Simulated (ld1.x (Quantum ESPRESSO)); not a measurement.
praseodymium: PAW pseudisation with PBEsol, fully relativistic reference atom.

ld1.x (Quantum ESPRESSO) 7.5 was run on this input:

```
&input
   title='Pr', zed=59., rel=2, dft='PBESOL', iswitch=3,
   config='[Xe] 4f2 5d1 6s2 6p0', rel_dist='average',
   nld=5, rlderiv=4.05, eminld=-5.0, emaxld=5.0, deld=0.02
 /
 &inputp
   pseudotype=3, lpaw=.true., tm=.true., lloc=-1, rcloc=2.40,
   nlcc=.true., new_core_ps=.true., rcore=1.45,
   which_augfun='PSQ', rmatch_augfun_nc=.true.,
   file_pseudopw='Pr.UPF', file_wfcaegen='ae.wfc', file_wfcncgen='nc.wfc', file_beta='beta', file_chi='chi', file_wfcusgen='us.wfc'
 /
6
5S  1  0   2.00   0.00  2.30  2.45  0.0
6S  2  0   2.00   0.00  2.30  2.45  0.0
5P  2  1   6.00   0.00  2.25  2.60  0.0
6P  3  1   0.00   0.00  2.25  2.60  0.0
5D  3  2   1.00   0.00  3.05  3.75  0.0
5D  3  2   0.00   0.10  3.05  3.75  0.0
 &test
   configts(1)='5s2 5p6 5d1 6s2 6p0'
 /
```

Command:

```bash
ld1.x < Pr.in > Pr.out
```

Resulting log (shortened: banner, matrices, multipoles, cross overlaps and the repeated all-electron block are left out):

```
Program LD1 v.7.5
     --------------------------- All-electron run ----------------------------

     Pr
     dirac relativistic calculation

     atomic number is 59.00
     dft =PBESOL   lsd =0 sic =0 latt =0  beta=0.20 tr2=1.0E-14
     Exchange-correlation= PBESOL
                           (   1   4  10   8   0   0   0)
     mesh =1255 r(mesh) =  99.23220 a.u. xmin = -7.00 dx = 0.01250
     1 Ry =  13.60569312 eV, c = 137.03599908

     n l j   nl                  e(Ry)          e(Ha)          e(eV)
     Spin orbit split results
     1 0 0.5 1S 1( 2.00)     -3069.8129     -1534.9064    -41766.9318
     2 0 0.5 2S 1( 2.00)      -494.0680      -247.0340     -6722.1380
     2 1 0.5 2P 1( 2.00)      -466.9986      -233.4993     -6353.8400
     2 1 1.5 2P 1( 4.00)      -431.5817      -215.7908     -5871.9675
     3 0 0.5 3S 1( 2.00)      -107.0145       -53.5072     -1456.0063
     3 1 0.5 3P 1( 2.00)       -95.5026       -47.7513     -1299.3784
     3 1 1.5 3P 1( 4.00)       -88.4886       -44.2443     -1203.9485
     4 0 0.5 4S 1( 2.00)       -21.6528       -10.8264      -294.6009
     4 1 0.5 4P 1( 2.00)       -17.3410        -8.6705      -235.9357
     4 1 1.5 4P 1( 4.00)       -15.8184        -7.9092      -215.2207
     3 2 1.5 3D 1( 4.00)       -68.3889       -34.1945      -930.4786
     3 2 2.5 3D 1( 6.00)       -66.8772       -33.4386      -909.9103
     5 0 0.5 5S 1( 2.00)        -3.0968        -1.5484       -42.1340
     5 1 0.5 5P 1( 2.00)        -1.9157        -0.9579       -26.0644
     5 1 1.5 5P 1( 4.00)        -1.6946        -0.8473       -23.0562
     4 2 1.5 4D 1( 4.00)        -8.7314        -4.3657      -118.7963
     4 2 2.5 4D 1( 6.00)        -8.4626        -4.2313      -115.1402
     4 3 2.5 4F 1( 0.86)        -0.4757        -0.2378        -6.4718
     4 3 3.5 4F 1( 1.14)        -0.4469        -0.2234        -6.0802
     5 2 1.5 5D 1( 0.40)        -0.2311        -0.1156        -3.1444
     5 2 2.5 5D 1( 0.60)        -0.2153        -0.1076        -2.9291
     6 0 0.5 6S 1( 2.00)        -0.2816        -0.1408        -3.8320
     6 1 0.5 6P 1( 0.00)        -0.1081        -0.0540        -1.4703
     6 1 1.5 6P 1( 0.00)        -0.0935        -0.0468        -1.2728
     Averaged results
     1 0     1S 1( 2.00)     -3069.8129     -1534.9064    -41766.9318
     2 0     2S 1( 2.00)      -494.0680      -247.0340     -6722.1380
     2 1     2P 1( 6.00)      -443.3873      -221.6937     -6032.5917
     3 0     3S 1( 2.00)      -107.0145       -53.5072     -1456.0063
     3 1     3P 1( 6.00)       -90.8266       -45.4133     -1235.7585
     4 0     4S 1( 2.00)       -21.6528       -10.8264      -294.6009
     4 1     4P 1( 6.00)       -16.3259        -8.1630      -222.1257
     3 2     3D 1(10.00)       -67.4819       -33.7409      -918.1376
     5 0     5S 1( 2.00)        -3.0968        -1.5484       -42.1340
     5 1     5P 1( 6.00)        -1.7683        -0.8841       -24.0589
     4 2     4D 1(10.00)        -8.5701        -4.2851      -116.6026
     4 3     4F 1( 2.00)        -0.4592        -0.2296        -6.2480
     5 2     5D 1( 1.00)        -0.2216        -0.1108        -3.0153
     6 0     6S 1( 2.00)        -0.2816        -0.1408        -3.8320
     6 1     6P 1( 0.00)        -0.0984        -0.0492        -1.3386

     final scf error:  4.3E-15 reached in  29 iterations

     Etot =  -18478.263319 Ry,   -9239.131660 Ha, -251409.580169 eV

     Ekin =   19875.917605 Ry,    9937.958803 Ha,  270425.635473 eV
     Encl =  -45073.722881 Ry,  -22536.861440 Ha, -613259.241428 eV
     Eh   =    7145.279124 Ry,    3572.639562 Ha,   97216.475039 eV
     Exc  =    -425.737168 Ry,    -212.868584 Ha,   -5792.449254 eV

     normalization and overlap integrals

     s(1S/1S) =  1.000000  <r> =   0.0241  <r2> =    0.0008  r(max) =   0.0153
     s(2S/2S) =  1.000000  <r> =   0.1026  <r2> =    0.0125  r(max) =   0.0872
     s(2P/2P) =  1.000000  <r> =   0.0861  <r2> =    0.0091  r(max) =   0.0670
     s(2P/2P) =  1.000000  <r> =   0.0924  <r2> =    0.0104  r(max) =   0.0723
     s(3S/3S) =  1.000000  <r> =   0.2721  <r2> =    0.0848  r(max) =   0.2491
     s(3P/3P) =  1.000000  <r> =   0.2618  <r2> =    0.0797  r(max) =   0.2369
     s(3P/3P) =  1.000000  <r> =   0.2741  <r2> =    0.0871  r(max) =   0.2491
     s(4S/4S) =  1.000000  <r> =   0.6215  <r2> =    0.4360  r(max) =   0.5755
     s(4P/4P) =  1.000000  <r> =   0.6389  <r2> =    0.4644  r(max) =   0.5901
     s(4P/4P) =  1.000000  <r> =   0.6665  <r2> =    0.5052  r(max) =   0.6126
     s(3D/3D) =  1.000000  <r> =   0.2453  <r2> =    0.0710  r(max) =   0.1989
     s(3D/3D) =  1.000000  <r> =   0.2492  <r2> =    0.0731  r(max) =   0.2014
     s(5S/5S) =  1.000000  <r> =   1.4814  <r2> =    2.4666  r(max) =   1.3297
     s(5P/5P) =  1.000000  <r> =   1.6625  <r2> =    3.1340  r(max) =   1.4513
     s(5P/5P) =  1.000000  <r> =   1.7476  <r2> =    3.4659  r(max) =   1.5257
     s(4D/4D) =  1.000000  <r> =   0.7176  <r2> =    0.5974  r(max) =   0.6281
     s(4D/4D) =  1.000000  <r> =   0.7274  <r2> =    0.6137  r(max) =   0.6360
     s(4F/4F) =  1.000000  <r> =   1.0406  <r2> =    1.4327  r(max) =   0.6770
     s(4F/4F) =  1.000000  <r> =   1.0528  <r2> =    1.4709  r(max) =   0.6770
     s(5D/5D) =  1.000000  <r> =   2.8717  <r2> =    9.9974  r(max) =   2.0854
     s(5D/5D) =  1.000000  <r> =   2.9474  <r2> =   10.5485  r(max) =   2.1382
     s(6S/6S) =  1.000000  <r> =   4.2583  <r2> =   20.5250  r(max) =   3.6600
     s(6P/6P) =  1.000000  <r> =   5.5875  <r2> =   35.8406  r(max) =   4.6412
     s(6P/6P) =  1.000000  <r> =   5.8928  <r2> =   39.8975  r(max) =   4.8791

     ------------------------ End of All-electron run ------------------------

     --------------------- Generating PAW atomic setup --------------------

      Generating local potential from pseudized AE potential:
      Matching radius rcloc =   2.4000

      Local pseudo, rcloc= 2.393 Estimated cut-off energy=     4.39 Ry

      Computing core charge for nlcc:

       r > 1.45 : true rho core
      Core charge pseudized with two Bessel functions
      Integrated core pseudo-charge :   8.69

     Fully relativistic calculation: |psi|^2

     Wfc 5S LC norm =  0.99977859 SC norm =  0.00022141 missing  0.00000000
     Speed at rcutus      0.426 a.u.,  v/c =  0.003109,  (v/c)^2 = -0.00000967

     Wfc 6S LC norm =  0.99997339 SC norm =  0.00002539 missing  0.00000122
     Speed at rcutus      0.397 a.u.,  v/c =  0.002894,  (v/c)^2 =  0.00000838

     Wfc 5P LC norm =  0.99982362 SC norm =  0.00017637 missing  0.00000001
     Speed at rcutus      0.302 a.u.,  v/c =  0.002201,  (v/c)^2 = -0.00000485

     Wfc 5P LC norm =  0.99983934 SC norm =  0.00016063 missing  0.00000002
     Speed at rcutus      0.261 a.u.,  v/c =  0.001903,  (v/c)^2 = -0.00000362

     Wfc 6P LC norm =  0.99998514 SC norm =  0.00001474 missing  0.00000012
     Speed at rcutus      0.214 a.u.,  v/c =  0.001559,  (v/c)^2 =  0.00000243

     Wfc 6P LC norm =  0.99998655 SC norm =  0.00001151 missing  0.00000194
     Speed at rcutus      0.162 a.u.,  v/c =  0.001182,  (v/c)^2 =  0.00000140

     Wfc 5D LC norm =  0.99993698 SC norm =  0.00006301 missing  0.00000002
     Speed at rcutus      0.249 a.u.,  v/c =  0.001817,  (v/c)^2 =  0.00000330

     Wfc 5D LC norm =  0.99994005 SC norm =  0.00005867 missing  0.00000128
     Speed at rcutus      0.260 a.u.,  v/c =  0.001895,  (v/c)^2 =  0.00000359
      Wfc-us  5S rcutus= 2.453  Estimated cut-off energy=     9.28 Ry
      Wfc-us  6S rcutus= 2.453  Estimated cut-off energy=    18.75 Ry
      Wfc-us  5P rcutus= 2.579  Estimated cut-off energy=    12.85 Ry
      Wfc-us  5P rcutus= 2.579  Estimated cut-off energy=    12.72 Ry
      Wfc-us  6P rcutus= 2.579  Estimated cut-off energy=    23.62 Ry
      Wfc-us  6P rcutus= 2.579  Estimated cut-off energy=    22.97 Ry
      Wfc-us  5D rcutus= 3.753  Estimated cut-off energy=     8.29 Ry
      Wfc-us  5D rcutus= 3.753  Estimated cut-off energy=     8.26 Ry
      Wfc-us  5D rcutus= 3.753  Estimated cut-off energy=    12.49 Ry
      Wfc-us  5D rcutus= 3.753  Estimated cut-off energy=    11.94 Ry

     Required augmentation: PSQ   radius:    3.750000

     Q pseudized with Bessel functions
     Expected ecutrho=      86.4081 due to l1=  1   l2=  2

     Estimated PAW energy = -479.939989 Ryd

     ------------------- End of pseudopotential generation -------------------

     Computing logarithmic derivative in   4.07036
     Computing logarithmic derivative in   4.07036
     Computing the partial wave expansion
     R is outside the sphere for l=    0 j= 0.50
     R is outside the sphere for l=    0 j= 0.50
     R is outside the sphere for l=    1 j= 0.50
     R is outside the sphere for l=    1 j= 0.50
     R is outside the sphere for l=    1 j= 1.50
     R is outside the sphere for l=    1 j= 1.50
     R is outside the sphere for l=    2 j= 1.50
     R is outside the sphere for l=    2 j= 1.50
     R is outside the sphere for l=    2 j= 2.50
     R is outside the sphere for l=    2 j= 2.50

     ---------------------- Testing the pseudopotential ----------------------

     Pr
     dirac relativistic calculation

     atomic number is 59.00   valence charge is 11.00
     dft = SLA  PW   PSX  PSC   lsd =0 sic =0 latt =0  beta=0.20 tr2=1.0E-14
     mesh =1255 r(mesh) =  99.23220 xmin = -7.00 dx = 0.01250

     n l  j  nl             e AE (Ry)       e PS (Ry)    De AE-PS (Ry)
     1 0 0.5 5S   1( 2.00)       -3.09679       -3.09679        0.00000
     2 1 0.5 5P   1( 2.00)       -1.91570       -1.91570        0.00000
     2 1 1.5 5P   1( 4.00)       -1.69460       -1.69460        0.00000
     3 2 1.5 5D   1( 0.40)       -0.23111       -0.23111        0.00000
     3 2 2.5 5D   1( 0.60)       -0.21529       -0.21529        0.00000
     2 0 0.5 6S   1( 2.00)       -0.28165       -0.28165        0.00000
     3 1 0.5 6P   1( 0.00)       -0.10806       -0.10806       -0.00000
     3 1 1.5 6P   1( 0.00)       -0.09355       -0.09355       -0.00000

     eps = 9.5E-15  iter =  4

     Etot =  -18478.263319 Ry,   -9239.131660 Ha, -251409.580169 eV
     Etotps =  -479.939987 Ry,    -239.969993 Ha,   -6529.916177 eV

     Ekin =     121.180364 Ry,      60.590182 Ha,    1648.742849 eV
     Encl =    -226.895363 Ry,    -113.447682 Ha,   -3087.068681 eV
     Ehrt =      51.512180 Ry,      25.756090 Ha,     700.858909 eV
     Ecxc =    -425.737168 Ry,    -212.868584 Ha,   -5792.449254 eV
     (Ecc =     -14.397875 Ry,      -7.198938 Ha,    -195.893070 eV)

     ---------------------- End of pseudopotential test ----------------------
```

Generation and configuration tests took about 5.4 s on one core of a shared server CPU.

Transferability test of the new file with ld1.x, input:

```
&input
   title='Pr', zed=59., rel=2, dft='PBESOL', iswitch=2,
   config='[Xe] 4f2 5d1 6s2 6p0', rel_dist='average'
 /
 &test
   file_pseudo='Pr.UPF', nconf=8,
   configts(1)='5s2 5p6 5d1 6s2 6p0',
   configts(2)='5s2 5p6 5d1 6s1 6p0',
   configts(3)='5s2 5p6 5d1 6s0 6p0',
   configts(4)='5s2 5p6 5d0 6s0 6p0',
   configts(5)='5s2 5p5 5d1 6s2 6p0',
   configts(6)='5s2 5p6 5d1 6s0 6p1',
   configts(7)='5s2 5p6 5d2 6s0 6p0',
   configts(8)='5s2 5p6 5d1.5 6s1.5 6p0'
 /
```

```bash
ld1.x < Pr.test.in > Pr.test.out
```

Pseudopotential blocks of its output, shortened (energy terms left out):

```
     ---------------------- Testing the pseudopotential ----------------------

     n l  j  nl             e AE (Ry)       e PS (Ry)    De AE-PS (Ry)
     1 0 0.5 5S   1( 2.00)       -3.09679       -3.09679        0.00000
     2 1 0.5 5P   1( 2.00)       -1.91570       -1.91570        0.00000
     2 1 1.5 5P   1( 4.00)       -1.69460       -1.69460        0.00000
     3 2 1.5 5D   1( 0.40)       -0.23111       -0.23111        0.00000
     3 2 2.5 5D   1( 0.60)       -0.21529       -0.21529        0.00000
     2 0 0.5 6S   1( 2.00)       -0.28165       -0.28165        0.00000
     3 1 0.5 6P   1( 0.00)       -0.10806       -0.10806       -0.00000
     3 1 1.5 6P   1( 0.00)       -0.09355       -0.09355       -0.00000

     eps = 9.0E-15  iter =  5

     Etot =  -18478.263319 Ry,   -9239.131660 Ha, -251409.580169 eV
     Etotps =  -479.939987 Ry,    -239.969993 Ha,   -6529.916177 eV

     ---------------------- End of pseudopotential test ----------------------

          ---------------------- Testing the pseudopotential ----------------------

     n l  j  nl             e AE (Ry)       e PS (Ry)    De AE-PS (Ry)
     1 0 0.5 5S   1( 2.00)       -3.53792       -3.53969        0.00177
     2 1 0.5 5P   1( 2.00)       -2.35611       -2.35769        0.00158
     2 1 1.5 5P   1( 4.00)       -2.13445       -2.13595        0.00150
     3 2 1.5 5D   1( 0.40)       -0.64290       -0.64370        0.00080
     3 2 2.5 5D   1( 0.60)       -0.62479       -0.62558        0.00079
     2 0 0.5 6S   1( 1.00)       -0.63583       -0.63616        0.00032
     3 1 0.5 6P   1( 0.00)       -0.41984       -0.42015        0.00031
     3 1 1.5 6P   1( 0.00)       -0.39656       -0.39683        0.00027

     eps = 3.1E-15  iter = 11

     Etot =  -18477.807566 Ry,   -9238.903783 Ha, -251403.379323 eV
     Etotps =  -479.484108 Ry,    -239.742054 Ha,   -6523.713634 eV
     dEtot_ae =       0.455754 Ry
     dEtot_ps =       0.455879 Ry,   Delta E=      -0.000125 Ry

     ---------------------- End of pseudopotential test ----------------------

          ---------------------- Testing the pseudopotential ----------------------

     n l  j  nl             e AE (Ry)       e PS (Ry)    De AE-PS (Ry)
     1 0 0.5 5S   1( 2.00)       -4.04957       -4.05481        0.00524  !
     2 1 0.5 5P   1( 2.00)       -2.86492       -2.86954        0.00462
     2 1 1.5 5P   1( 4.00)       -2.64154       -2.64591        0.00437
     3 2 1.5 5D   1( 0.40)       -1.10905       -1.11159        0.00255
     3 2 2.5 5D   1( 0.60)       -1.08828       -1.09081        0.00253
     2 0 0.5 6S   1( 0.00)       -1.01728       -1.01856        0.00128
     3 1 0.5 6P   1( 0.00)       -0.75971       -0.76098        0.00126
     3 1 1.5 6P   1( 0.00)       -0.72754       -0.72868        0.00114

     eps = 8.9E-15  iter = 13

     Etot =  -18476.983357 Ry,   -9238.491678 Ha, -251392.165393 eV
     Etotps =  -478.659154 Ry,    -239.329577 Ha,   -6512.489557 eV
     dEtot_ae =       1.279962 Ry
     dEtot_ps =       1.280833 Ry,   Delta E=      -0.000871 Ry

     ---------------------- End of pseudopotential test ----------------------

          ---------------------- Testing the pseudopotential ----------------------

     n l  j  nl             e AE (Ry)       e PS (Ry)    De AE-PS (Ry)
     1 0 0.5 5S   1( 2.00)       -4.81856       -4.83350        0.01493  !
     2 1 0.5 5P   1( 2.00)       -3.61708       -3.63018        0.01311  !
     2 1 1.5 5P   1( 4.00)       -3.38531       -3.39762        0.01230  !
     3 2 1.5 5D   1( 0.00)       -1.76823       -1.77558        0.00735  !
     3 2 2.5 5D   1( 0.00)       -1.74301       -1.75060        0.00758  !
     2 0 0.5 6S   1( 0.00)       -1.53142       -1.53763        0.00621  !
     3 1 0.5 6P   1( 0.00)       -1.21751       -1.22489        0.00737  !
     3 1 1.5 6P   1( 0.00)       -1.17184       -1.17928        0.00744  !

     eps = 6.1E-15  iter = 21

     Etot =  -18475.564525 Ry,   -9237.782263 Ha, -251372.861204 eV
     Etotps =  -477.235360 Ry,    -238.617680 Ha,   -6493.117856 eV
     dEtot_ae =       2.698794 Ry
     dEtot_ps =       2.704627 Ry,   Delta E=      -0.005833 Ry

     ---------------------- End of pseudopotential test ----------------------

          ---------------------- Testing the pseudopotential ----------------------

     n l  j  nl             e AE (Ry)       e PS (Ry)    De AE-PS (Ry)
     1 0 0.5 5S   1( 2.00)       -3.84620       -3.86250        0.01630  !
     2 1 0.5 5P   1( 1.67)       -2.63997       -2.65371        0.01375  !
     2 1 1.5 5P   1( 3.33)       -2.40687       -2.41925        0.01238  !
     3 2 1.5 5D   1( 0.40)       -0.82794       -0.83268        0.00474
     3 2 2.5 5D   1( 0.60)       -0.80580       -0.81091        0.00512  !
     2 0 0.5 6S   1( 2.00)       -0.73529       -0.73720        0.00191
     3 1 0.5 6P   1( 0.00)       -0.49005       -0.49097        0.00093
     3 1 1.5 6P   1( 0.00)       -0.46101       -0.46176        0.00075

     eps = 8.3E-15  iter = 19

     Etot =  -18476.146910 Ry,   -9238.073455 Ha, -251380.784960 eV
     Etotps =  -477.817408 Ry,    -238.908704 Ha,   -6501.037028 eV
     dEtot_ae =       2.116409 Ry
     dEtot_ps =       2.122578 Ry,   Delta E=      -0.006169 Ry

     ---------------------- End of pseudopotential test ----------------------

          ---------------------- Testing the pseudopotential ----------------------

     n l  j  nl             e AE (Ry)       e PS (Ry)    De AE-PS (Ry)
     1 0 0.5 5S   1( 2.00)       -3.61969       -3.62259        0.00290
     2 1 0.5 5P   1( 2.00)       -2.43638       -2.43895        0.00257
     2 1 1.5 5P   1( 4.00)       -2.21381       -2.21626        0.00245
     3 2 1.5 5D   1( 0.40)       -0.70559       -0.70687        0.00127
     3 2 2.5 5D   1( 0.60)       -0.68664       -0.68788        0.00124
     2 0 0.5 6S   1( 0.00)       -0.67933       -0.67981        0.00048
     3 1 0.5 6P   1( 0.33)       -0.46349       -0.46391        0.00042
     3 1 1.5 6P   1( 0.67)       -0.44047       -0.44080        0.00033

     eps = 8.9E-15  iter = 19

     Etot =  -18477.576155 Ry,   -9238.788077 Ha, -251400.230822 eV
     Etotps =  -479.252649 Ry,    -239.626325 Ha,   -6520.564476 eV
     dEtot_ae =       0.687164 Ry
     dEtot_ps =       0.687337 Ry,   Delta E=      -0.000173 Ry

     ---------------------- End of pseudopotential test ----------------------

          ---------------------- Testing the pseudopotential ----------------------

     n l  j  nl             e AE (Ry)       e PS (Ry)    De AE-PS (Ry)
     1 0 0.5 5S   1( 2.00)       -3.38476       -3.38159       -0.00316
     2 1 0.5 5P   1( 2.00)       -2.21082       -2.20827       -0.00255
     2 1 1.5 5P   1( 4.00)       -1.99302       -1.99072       -0.00230
     3 2 1.5 5D   1( 0.80)       -0.53890       -0.53779       -0.00111
     3 2 2.5 5D   1( 1.20)       -0.52254       -0.52154       -0.00100
     2 0 0.5 6S   1( 0.00)       -0.56516       -0.56499       -0.00017
     3 1 0.5 6P   1( 0.00)       -0.36392       -0.36397        0.00006
     3 1 1.5 6P   1( 0.00)       -0.34375       -0.34381        0.00006

     eps = 5.6E-16  iter = 10

     Etot =  -18477.787159 Ry,   -9238.893579 Ha, -251403.101671 eV
     Etotps =  -479.463543 Ry,    -239.731771 Ha,   -6523.433824 eV
     dEtot_ae =       0.476161 Ry
     dEtot_ps =       0.476444 Ry,   Delta E=      -0.000283 Ry

     ---------------------- End of pseudopotential test ----------------------

          ---------------------- Testing the pseudopotential ----------------------

     n l  j  nl             e AE (Ry)       e PS (Ry)    De AE-PS (Ry)
     1 0 0.5 5S   1( 2.00)       -3.03542       -3.03342       -0.00200
     2 1 0.5 5P   1( 2.00)       -1.85766       -1.85605       -0.00161
     2 1 1.5 5P   1( 4.00)       -1.63821       -1.63675       -0.00146
     3 2 1.5 5D   1( 0.60)       -0.19387       -0.19327       -0.00060
     3 2 2.5 5D   1( 0.90)       -0.17909       -0.17855       -0.00054
     2 0 0.5 6S   1( 1.50)       -0.26091       -0.26081       -0.00010
     3 1 0.5 6P   1( 0.00)       -0.09586       -0.09590        0.00004
     3 1 1.5 6P   1( 0.00)       -0.08280       -0.08285        0.00005

     eps = 6.1E-15  iter = 19

     Etot =  -18478.229228 Ry,   -9239.114614 Ha, -251409.116333 eV
     Etotps =  -479.905789 Ry,    -239.952895 Ha,   -6529.450899 eV
     dEtot_ae =       0.034091 Ry
     dEtot_ps =       0.034197 Ry,   Delta E=      -0.000106 Ry

     ---------------------- End of pseudopotential test ----------------------
```
